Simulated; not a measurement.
Basis-set extrapolation for `[BH2][AlH][CH2][SiH3]` (PBE0-D4/def2-TZVP geometry, frozen core, the Gaussian-basis code of the program). Multiplicity 1, RHF reference.

```
                      def2-TZVPP   def2-QZVPP
                 HF  -598.057682  -598.077062
    MP2 correlation    -0.483260    -0.515380
CCSD(T) correlation    -0.566825      not run
```

Energies in hartree. Use E(X) = E(∞) + A·exp(−7.88·√X) for Hartree–Fock and E(X) = E(∞) + B·X^(−2.97) for correlation, with X = 3 and 4, and add CCSD(T) minus MP2 of the smaller set to the MP2 limit.

Problem. What is the CCSD(T) energy at the basis-set limit?

Solution. HF limit: -598.077062 + (-0.019380) × 0.13774 = -598.07973. MP2 limit: -0.515380 + (-0.032120) × 0.74074 = -0.53917. Higher-order term: -0.566825 − (-0.483260) = -0.08357. Total: -598.70247 hartree, 204.7 kJ/mol below CCSD(T)/def2-TZVPP.

Wall-clock times of runs on this molecule (12 atoms): PBE0-D4/def2-TZVPP single point, 4.3 s; CCSD(T)/def2-TZVPP single point, 9.5 min. They ran on 2 threads of Arm Neoverse V2. The hosts were shared, so the times are rough. The program was a development build.
